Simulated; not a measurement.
Cost and result up the ladder for Cu(tfac)(CO) (C6H4CuF3O3) (17 atoms). Total charge 0; singlet. Geometry: PBE-D4/def2-SVP.

```xyz
17

Cu    0.363   -1.644   -1.604
O    -1.222   -0.621   -1.107
C    -1.253    0.262   -0.183
C    -2.590    0.933    0.037
C    -0.146    0.640    0.622
C     1.141    0.088    0.509
C     2.211    0.643    1.482
F     1.825    0.460    2.769
F     2.377    1.975    1.297
F     3.395    0.044    1.310
O     1.554   -0.811   -0.292
H    -3.347    0.163    0.290
H    -2.924    1.402   -0.911
H    -2.565    1.697    0.835
H    -0.302    1.413    1.386
C     0.648   -2.910   -2.827
O     0.835   -3.732   -3.613
```

Hardware A = 2 threads of AMD EPYC 7R13 on a shared host and a share (18 GiB) of an NVIDIA H100 80GB HBM3; B = 2 threads of AMD EPYC 7R13 on a shared host. Times are rough, and most runs start from the orbitals of an earlier one. CAM-B3LYP-D4/def2-TZVP serves as the yardstick here, not as an exact answer. Differences are given only for rows in sets of like size (and for xTB, whose basis is part of the method), since another set adds its own error. Binding counts from free atoms at the same level (Cu doublet, O triplet, C triplet, F doublet, H doublet; other spins of the atoms weren't run), without zero-point energy or a counterpoise term.

Correlated methods freeze 21 core orbitals. The rows differ in basis, and correlated rows in double-zeta sets carry the largest basis error. Single mean-field runs in def2-TZVP are fitted with def2-universal-jkfit.

Correlated methods converge slowly with the basis, most of all in double-zeta sets.

```json
{"level": "PBE-D4/def2-SVP [B]", "functions": "219", "wall time": "6 s", "binding energy per atom (eV)": "5.11", "difference from CAM-B3LYP-D4/def2-TZVP (eV)": "–", "remarks": "–"}
{"level": "MP2/def2-TZVP [A]", "functions": "441", "wall time": "8 s", "binding energy per atom (eV)": "4.78", "difference from CAM-B3LYP-D4/def2-TZVP (eV)": "0.05", "remarks": "test for broken spin undecided"}
{"level": "r2SCAN-D4/def2-TZVP [A]", "functions": "441", "wall time": "8.5 s", "binding energy per atom (eV)": "4.79", "difference from CAM-B3LYP-D4/def2-TZVP (eV)": "0.06", "remarks": "–"}
{"level": "B97M-V/def2-TZVP [A]", "functions": "441", "wall time": "8.5 s", "binding energy per atom (eV)": "4.73", "difference from CAM-B3LYP-D4/def2-TZVP (eV)": "0.00", "remarks": "–"}
{"level": "CAM-B3LYP-D4/def2-TZVP [A]", "functions": "441", "wall time": "9 s", "binding energy per atom (eV)": "4.73", "difference from CAM-B3LYP-D4/def2-TZVP (eV)": "0.00", "remarks": "–"}
{"level": "PBE0-D4/def2-SVP [B]", "functions": "219", "wall time": "9.5 s", "binding energy per atom (eV)": "4.87", "difference from CAM-B3LYP-D4/def2-TZVP (eV)": "–", "remarks": "–"}
{"level": "PBE0-D4/def2-TZVP (with forces) [A]", "functions": "441", "wall time": "12 s", "binding energy per atom (eV)": "4.75", "difference from CAM-B3LYP-D4/def2-TZVP (eV)": "0.02", "remarks": "–"}
{"level": "CCSD(T)/def2-SVP [A]", "functions": "219", "wall time": "12 s", "binding energy per atom (eV)": "4.53", "difference from CAM-B3LYP-D4/def2-TZVP (eV)": "–", "remarks": "–"}
{"level": "PBE-D4/def2-TZVP (with forces) [A]", "functions": "441", "wall time": "15 s", "binding energy per atom (eV)": "4.96", "difference from CAM-B3LYP-D4/def2-TZVP (eV)": "0.24", "remarks": "–"}
```
